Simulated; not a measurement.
Question: The lawrencium ion Lr72+, configuration [Ar] 3d10 4s2 4p1. Calculated with a radial shooting solver on a logarithmic mesh with Libxc functionals: Dirac Kohn-Sham, PBE, spin-unpolarised, spherical densities, point nucleus; open shells are shared between the two j in proportion to 2j + 1. Some entries of the table are withheld. Estimate them.

orbital,occ.,eigenvalue (Ry),<r> (bohr),<r^2> (bohr^2)
1s1/2,2,-11675.59,0.01138,0.0001856
2s1/2,2,-2569.945,0.04679,0.002672
2p1/2,2,-2498.462,0.03722,0.001789
2p3/2,4,-1992.799,0.04902,0.002932
3s1/2,2,-919.1257,0.1210,0.01690
3p1/2,2,(1),0.1127,0.01495
3p3/2,4,(2),0.1324,0.02037
3d3/2,4,-719.7045,0.1131,0.01493
3d5/2,6,-695.8304,0.1186,0.01631
4s1/2,2,(3),0.2397,0.06502
4p1/2,0.333333,-441.2031,0.2341,0.06252
4p3/2,0.666667,-396.5933,0.2616,0.07781

Answer: 
(1) 3p1/2 eigenvalue (Ry): -888.2956
(2) 3p3/2 eigenvalue (Ry): -763.1875
(3) 4s1/2 eigenvalue (Ry): -454.8148

Run time: the run behind this took 0.09 s (wall time) on one thread (processor not recorded).
